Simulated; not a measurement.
Input (B3LYP-D3(BJ)/def2-TZVP):

Input:
```yaml
crystal:
  periodic: [false, false, false]
  atoms:
    - {symbol: C, position_ang: [0.02991187, -0.04440414, -0.55071416]}
    - {symbol: F, position_ang: [-0.01561096, 0.00811033, 0.58088008]}
basis:
  gaussian:
    orbitals: def2-TZVP
hamiltonian:
  xc: b3lyp
  dispersion: d3bj
total_charge: 1
relax: {f_tol: 0.002, max_steps: 150}
```

End of the output:

```
relax step   1: F+E_penalty+E_count = -3741.43280189 eV  Δ(F+E_penalty+E_count) = +0.000e0 eV  max|allowed force component| = 2.083e0 eV/Å  Δτ_max = 0.0000 Å  (24 SCF iters, accepted)
these checks for a lower state are left out or cut short: starts, cluster_reference, orbital_swaps, neighbouring_geometries, increment
integrals: 0.01 GiB planned
336 factors; their error is unknown
mean field: 0.10 GiB planned
mean field evaluation 16: about -3741.4286 eV, gradient 6.7e-3 eV
mean field -3741.43974583 eV, -137.4953746202 hartree, gradient 1.3e-5 eV, S^2 0.000000; 0 other end points of the search recorded, 0 dependent functions left out
the calculation of the forces begins
reference -3741.43987437 eV, -137.4953793439 hartree; 7, 7 occupied and 55, 55 virtual orbitals, 336 factors
relax step   2: F+E_penalty+E_count = -3741.45422307 eV  Δ(F+E_penalty+E_count) = -2.142e-2 eV  max|allowed force component| = 4.410e-1 eV/Å  Δτ_max = 0.0086 Å  (26 SCF iters, accepted)
these checks for a lower state are left out or cut short: starts, cluster_reference, orbital_swaps, neighbouring_geometries, increment
integrals: 0.01 GiB planned
336 factors; their error is unknown
mean field: 0.10 GiB planned
mean field -3741.44084300 eV, -137.4954149406 hartree, gradient 1.5e-5 eV, S^2 0.000000; 0 other end points of the search recorded, 0 dependent functions left out
the calculation of the forces begins
reference -3741.44097163 eV, -137.4954196677 hartree; 7, 7 occupied and 55, 55 virtual orbitals, 336 factors
relax step   3: F+E_penalty+E_count = -3741.45531991 eV  Δ(F+E_penalty+E_count) = -1.097e-3 eV  max|allowed force component| = 2.641e-2 eV/Å  Δτ_max = 0.0024 Å  (26 SCF iters, accepted)
these checks for a lower state are left out or cut short: starts, cluster_reference, orbital_swaps, neighbouring_geometries, increment
integrals: 0.01 GiB planned
336 factors; their error is unknown
mean field: 0.10 GiB planned
mean field evaluation 32: about -3741.4296 eV, gradient 3.2e-5 eV
mean field -3741.44084415 eV, -137.4954149830 hartree, gradient 1.5e-5 eV, S^2 0.000000; 0 other end points of the search recorded, 0 dependent functions left out
the calculation of the forces begins
reference -3741.44097279 eV, -137.4954197104 hartree; 7, 7 occupied and 55, 55 virtual orbitals, 336 factors
relax step   4: F+E_penalty+E_count = -3741.45532102 eV  Δ(F+E_penalty+E_count) = -1.111e-6 eV  max|allowed force component| = 2.246e-2 eV/Å  Δτ_max = 0.0003 Å  (27 SCF iters, accepted)
these checks for a lower state are left out or cut short: starts, cluster_reference, orbital_swaps, neighbouring_geometries, increment
integrals: 0.01 GiB planned
336 factors; their error is unknown
mean field: 0.10 GiB planned
mean field -3741.44084707 eV, -137.4954150900 hartree, gradient 5.4e-5 eV, S^2 0.000000; 0 other end points of the search recorded, 0 dependent functions left out
the calculation of the forces begins
reference -3741.44097570 eV, -137.4954198173 hartree; 7, 7 occupied and 55, 55 virtual orbitals, 336 factors
relax step   5: F+E_penalty+E_count = -3741.45532395 eV  Δ(F+E_penalty+E_count) = -2.932e-6 eV  max|allowed force component| = 6.852e-6 eV/Å  Δτ_max = 0.0001 Å  (16 SCF iters, accepted)
integrals: 0.01 GiB planned
336 factors; their error is unknown
mean field: 0.10 GiB planned
mean field -3741.44084707 eV, -137.4954150900 hartree, gradient 1.5e-5 eV, S^2 0.000000; 1 other end points of the search recorded, 0 dependent functions left out
the calculation of the forces begins
reference -3741.44097570 eV, -137.4954198173 hartree; 7, 7 occupied and 55, 55 virtual orbitals, 336 factors
Total energy: -3741.45545259 eV, -137.4959518330 hartree
Atom 0 at     0.030357    -0.044918    -0.561791 Å, force    -0.000000     0.000000     0.000011 eV/Å
Atom 1 at    -0.016057     0.008624     0.591957 Å, force     0.000000    -0.000000    -0.000011 eV/Å
Dipole moment:     0.008001    -0.009230    -0.198888 e Å
```
